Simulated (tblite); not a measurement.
Species: C5H5BrClN.
SMILES with atom numbers: `[CH3:1][n:2]1[c:3]([Cl:4])[cH:5][cH:6][c:7]1[Br:8]` (hydrogens: H9, H10, H11 on C1; H12 on C5; H13 on C6)

Computed with GFN2-xTB (tblite), gas phase: L-BFGS steps from a force-field or distance-geometry start until the largest atomic force falls under 0.01 eV/Å.

The end geometry, which sets the zero of energy:
```
atom  x, y, z in Å
C1     -1.8243   -0.2367    0.0160
N2     -0.4006   -0.0502   -0.0091
C3      0.5319   -1.0452    0.0199
Cl4     0.0504   -2.6852    0.0670
C5      1.7913   -0.5063    0.0039
C6      1.6306    0.8920   -0.0317
C7      0.2826    1.1300   -0.0357
Br8    -0.6107    2.7784   -0.0711
H9     -2.1693   -0.4352    1.0337
H10    -2.3182    0.6594   -0.3561
H11    -2.0904   -1.0843   -0.6152
H12     2.7157   -1.0451    0.0145
H13     2.4067    1.6290   -0.0539
```

Task: These geometries come from the run, each turned onto the end geometry. Order them by energy, lowest first.
A.
```
atom  x, y, z in Å
C1     -1.8315   -0.2315    0.0141
N2     -0.4065   -0.0667   -0.0094
C3      0.5367   -1.0536    0.0246
Cl4     0.1033   -2.7029    0.0711
C5      1.7912   -0.5063    0.0054
C6      1.6178    0.8877   -0.0321
C7      0.2701    1.1180   -0.0370
Br8    -0.5930    2.7797   -0.0694
H9     -2.1798   -0.4266    1.0333
H10    -2.3061    0.6793   -0.3554
H11    -2.1278   -1.0676   -0.6210
H12     2.7252   -1.0269    0.0136
H13     2.3961    1.6180   -0.0555
```
B.
```
atom  x, y, z in Å
C1     -1.8296   -0.2412    0.0223
N2     -0.4103   -0.0663   -0.0031
C3      0.5145   -1.0759    0.0315
Cl4     0.1155   -2.7764    0.0723
C5      1.7686   -0.5114    0.0090
C6      1.6290    0.9043   -0.0384
C7      0.2803    1.1374   -0.0365
Br8    -0.5856    2.8097   -0.0691
H9     -2.1697   -0.4257    1.0627
H10    -2.2893    0.6670   -0.3754
H11    -2.1528   -1.0585   -0.6489
H12     2.7049   -0.9887    0.0103
H13     2.4202    1.6264   -0.0544
```
C.
```
atom  x, y, z in Å
C1     -1.8315   -0.2332    0.0147
N2     -0.4023   -0.0592   -0.0113
C3      0.5372   -1.0507    0.0189
Cl4     0.0798   -2.6983    0.0707
C5      1.7964   -0.5084    0.0045
C6      1.6298    0.8887   -0.0320
C7      0.2818    1.1225   -0.0374
Br8    -0.6076    2.7727   -0.0702
H9     -2.1843   -0.4269    1.0312
H10    -2.3099    0.6758   -0.3490
H11    -2.1145   -1.0752   -0.6185
H12     2.7245   -1.0426    0.0161
H13     2.3961    1.6354   -0.0554
```
D.
```
atom  x, y, z in Å
C1     -1.8240   -0.2525    0.0232
N2     -0.3853   -0.0417   -0.0032
C3      0.5097   -1.0842    0.0322
Cl4     0.1156   -2.7933    0.0726
C5      1.7481   -0.4903    0.0093
C6      1.6273    0.8842   -0.0390
C7      0.2749    1.1295   -0.0361
Br8    -0.5860    2.8147   -0.0691
H9     -2.1729   -0.4264    1.0769
H10    -2.2909    0.6739   -0.3824
H11    -2.1603   -1.0618   -0.6578
H12     2.7095   -0.9877    0.0099
H13     2.4301    1.6361   -0.0543
```
E.
```
atom  x, y, z in Å
C1     -1.8372   -0.2334    0.0165
N2     -0.4106   -0.0702   -0.0074
C3      0.5330   -1.0583    0.0275
Cl4     0.1118   -2.7138    0.0712
C5      1.7833   -0.5035    0.0060
C6      1.6162    0.8880   -0.0331
C7      0.2672    1.1145   -0.0368
Br8    -0.5883    2.7889   -0.0692
H9     -2.1732   -0.4255    1.0322
H10    -2.2998    0.6727   -0.3594
H11    -2.1326   -1.0580   -0.6224
H12     2.7228   -1.0168    0.0124
H13     2.4030    1.6158   -0.0553
```

Result: C (0.003 eV), A (0.009 eV), E (0.017 eV), B (0.112 eV), D (0.235 eV).

In the order of the answer:

```
step  E above end (eV)  largest force (eV/Å)  rms force component (eV/Å)  rms distance from end (Å)  rms bond change (Å)  bond most changed (Å)
   9             0.003                  0.07                       0.030                      0.015                0.002           C1–N2 +0.004
   6             0.009                  0.14                       0.052                      0.024                0.002          C3–Cl4 -0.004
   4             0.017                  0.27                       0.095                      0.029                0.004           C5–C6 -0.006
   1             0.112                  0.95                       0.356                      0.047                0.016          C3–Cl4 +0.037
   0             0.235                  2.46                       0.694                      0.054                0.023          C3–Cl4 +0.045
```

What follows is the cost of the whole relaxation. On an Arm Neoverse V1 with one thread, no GPU, shared host, this took 0.17 s.
